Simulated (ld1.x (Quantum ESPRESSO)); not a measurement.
# Pu (Z = 94): TM semilocal pseudisation with PBE, scalar-relativistic reference atom.

```json
{"Element": "Pu", "Generator": "ld1.x (Quantum ESPRESSO) 7.5", "Type": "norm-conserving Troullier–Martins (semilocal form)", "Functional": "PBE", "Relativity": "scalar-relativistic", "Frozen core": "[Rn]", "Valence charge": "8", "Reference configuration": "5f6 6d0 7s2 7p0", "Partial waves": "7s (bound): rc 2.50 bohr; 7p (bound, empty): rc 3.85 bohr; 5f (bound): rc 1.05 bohr; 6d (bound, empty): rc 3.30 bohr", "Local potential": "the d channel", "Core correction": "Bessel-smoothed model core inside 0.70 bohr"}
```

All-electron outer shells of the reference configuration (PBE, scalar-relativistic, ld1.x):

| shell | level (eV) | outermost node (bohr) | outermost maximum (bohr) |
| --- | --- | --- | --- |
| 6s | -49.01 | 0.75 | 1.29 |
| 6p | -22.38 | 0.85 | 1.56 |
| 7s | -3.85 | 1.69 | 3.47 |
| 5f | -1.97 | 0.42 | 0.99 |
| 6d | -1.32 | 1.03 | 2.48 |
| 7p | -0.96 | 2.19 | 5.18 |

(1) Estimate the cutoffs (Ry, on a coarse ladder) from which the occupation-weighted sum of valence levels, in a spherical-Bessel basis at the reference potential, stays within 10 and 1 mRy of its value at 400 Ry.

(2) Which valence shell sets the plane-wave cutoff?

(3) Tests: 5f6 6d0 7s1 7p0; 5f6 6d0 7s0 7p0; 5f5 6d0 7s0 7p0; 5f6 6d0 7s1.5 7p0; 5f6 6d1 7s1 7p0; 5f6 6d0 7s0 7p2; 5f6 6d0.5 7s1.5 7p0. Which has the largest error in its energy relative to the reference configuration, and how large is it?

Results:

(1) 160 Ry and 200 Ry.

(2) 5f: its level needs 180 Ry to come within 1 mRy, against 30 Ry for 7s.

(3) 5f5 6d0 7s0 7p0, with -962 meV (all-electron minus pseudo) on +39.71 eV.

The calculation behind this took 3.3 s (wall time) on one thread (processor not recorded).
